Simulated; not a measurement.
All-electron atom: Bk58+ in [Kr] 4d3.

Method: scalar-relativistic Kohn-Sham, SCAN, spin-polarised, spherical densities, finite nucleus; open shells are filled with parallel spins first (spin-orbit coupling, left out, can overturn this in heavy ions); meta-GGA in the generalised Kohn-Sham scheme; Fermi nuclear charge, rms radius 5.82 fm (estimated from 0.836 A^(1/3) + 0.57 fm); computed with a radial shooting solver on a logarithmic mesh with Libxc functionals.

Energy parts (eV):
| part | energy |
|---|---|
| total | -799828.51 |
| kinetic | 976027.15 |
| electron-nucleus | -1910729.82 |
| Hartree | 145377.80 |
| exchange-correlation | -10503.63 |

Orbitals (lengths in bohr, moments of r in powers of bohr; <r^-3> diverges for s and p1/2):
[
 {"orbital": "1s up", "occ.": "1", "eigenvalue (eV)": "-135482.2", "<r^4>": "1.472e-07", "<r>": "0.01260", "<r^-3>": "-"},
 {"orbital": "1s down", "occ.": "1", "eigenvalue (eV)": "-135481.9", "<r^4>": "1.472e-07", "<r>": "0.01260", "<r^-3>": "-"},
 {"orbital": "2s up", "occ.": "1", "eigenvalue (eV)": "-28550.65", "<r^4>": "0.00001951", "<r>": "0.05278", "<r^-3>": "-"},
 {"orbital": "2s down", "occ.": "1", "eigenvalue (eV)": "-28546.28", "<r^4>": "0.00001951", "<r>": "0.05278", "<r^-3>": "-"},
 {"orbital": "2p up", "occ.": "3", "eigenvalue (eV)": "-23866.24", "<r^4>": "0.00001877", "<r>": "0.04994", "<r^-3>": "59810"},
 {"orbital": "2p down", "occ.": "3", "eigenvalue (eV)": "-23861.90", "<r^4>": "0.00001877", "<r>": "0.04994", "<r^-3>": "59820"},
 {"orbital": "3s up", "occ.": "1", "eigenvalue (eV)": "-9672.680", "<r^4>": "0.0006512", "<r>": "0.1349", "<r^-3>": "-"},
 {"orbital": "3s down", "occ.": "1", "eigenvalue (eV)": "-9669.955", "<r^4>": "0.0006502", "<r>": "0.1349", "<r^-3>": "-"},
 {"orbital": "3p up", "occ.": "3", "eigenvalue (eV)": "-8371.198", "<r^4>": "0.0007926", "<r>": "0.1396", "<r^-3>": "15320"},
 {"orbital": "3p down", "occ.": "3", "eigenvalue (eV)": "-8367.973", "<r^4>": "0.0007904", "<r>": "0.1396", "<r^-3>": "15320"},
 {"orbital": "3d up", "occ.": "5", "eigenvalue (eV)": "-7362.030", "<r^4>": "0.0005997", "<r>": "0.1270", "<r^-3>": "1619"},
 {"orbital": "3d down", "occ.": "5", "eigenvalue (eV)": "-7357.012", "<r^4>": "0.0005983", "<r>": "0.1269", "<r^-3>": "1619"},
 {"orbital": "4s up", "occ.": "1", "eigenvalue (eV)": "-4522.209", "<r^4>": "0.009531", "<r>": "0.2714", "<r^-3>": "-"},
 {"orbital": "4s down", "occ.": "1", "eigenvalue (eV)": "-4504.501", "<r^4>": "0.009557", "<r>": "0.2715", "<r^-3>": "-"},
 {"orbital": "4p up", "occ.": "3", "eigenvalue (eV)": "-4045.851", "<r^4>": "0.01205", "<r>": "0.2861", "<r^-3>": "5206"},
 {"orbital": "4p down", "occ.": "3", "eigenvalue (eV)": "-4028.612", "<r^4>": "0.01210", "<r>": "0.2863", "<r^-3>": "5196"},
 {"orbital": "4d up", "occ.": "3", "eigenvalue (eV)": "-3641.188", "<r^4>": "0.01235", "<r>": "0.2840", "<r^-3>": "546.9"}
]

The highest occupied level is 4d up at -3641.2 eV. Summed over all electrons, <r^2> = 1.389 bohr^2, which gives a Langevin (diamagnetic) susceptibility term of -1.1 x 10^-6 cm^3/mol. The electron density at the nucleus is 1.054e+07 e/bohr^3 (large components only). Spin moment in Bohr magnetons: 3. For comparison, the ionisation energy in NIST's Atomic Spectra Database is 3709 eV (theoretical). In exact Kohn-Sham theory the highest level is minus the ionisation energy, but local and semilocal functionals leave it too shallow, through self-interaction and a potential that decays too fast; potentials with the right tail come closer. The density falls to 0.001 e/bohr^3 at r = 0.78 bohr. The spin density at the nucleus is -67.27 e/bohr^3 (1s -28.09, 2s -92.21, 3s 38.52, 4s 14.51).

Empty levels of this run are not shown, since the potential may be unsettled where no density lies.

Timing: the run behind this took 0.19 s of wall time on one thread (processor not recorded).
